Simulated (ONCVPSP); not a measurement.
# Building the ONCV potential for polonium (PBEsol, scalar-relativistic).

polonium, optimised norm-conserving Vanderbilt (ONCV), made with ONCVPSP 4.0.1 (PBEsol, scalar-relativistic). Core [Xe] 4f14, reference 5d10 6s2 6p4. Waves: 6s: rc 1.76 bohr, ncon 4, nbas 8, qcut 3.1 1/bohr, 2 projectors, debl 3.9 Ha; 6p: rc 2.32 bohr, ncon 4, nbas 9, qcut 3.5 1/bohr, 2 projectors, debl 0.8 Ha; 5d: rc 1.04 bohr, ncon 4, nbas 9, qcut 7.6 1/bohr, 3 projectors, debl 3.3 Ha. Local part: polynomial inside 0.80 bohr (lpopt 5, dvloc0 4 Ha). Core correction: Teter function, fcfact 5, rcfact 1.1.

* Cutoffs needed: 28 Ha and 129 Ha (the cutoffs (Ha) at which the residual kinetic energy of the hardest occupied pseudo-wave falls to 1 and 0.1 mHa per electron)
* Ghost test: ghosts flagged at negative energy: s at -432.8 eV, p at -275.2 eV, d at -2780.7 eV; GHOST(+) flagged for s at 69.1 eV, p at 96.8 eV; a true bound ghost makes a file unfit for plane-wave use
* Largest excitation error: -38 meV (all-electron minus pseudo) for 5d10 6s2 6p1, out of 4 test configurations
* rms error of d²Exc/dni dnj: 4.18 mHa without and 2.36 mHa with the model core

Timing: the ONCVPSP run behind this took 8.9 s (wall time) on one thread (processor not recorded).
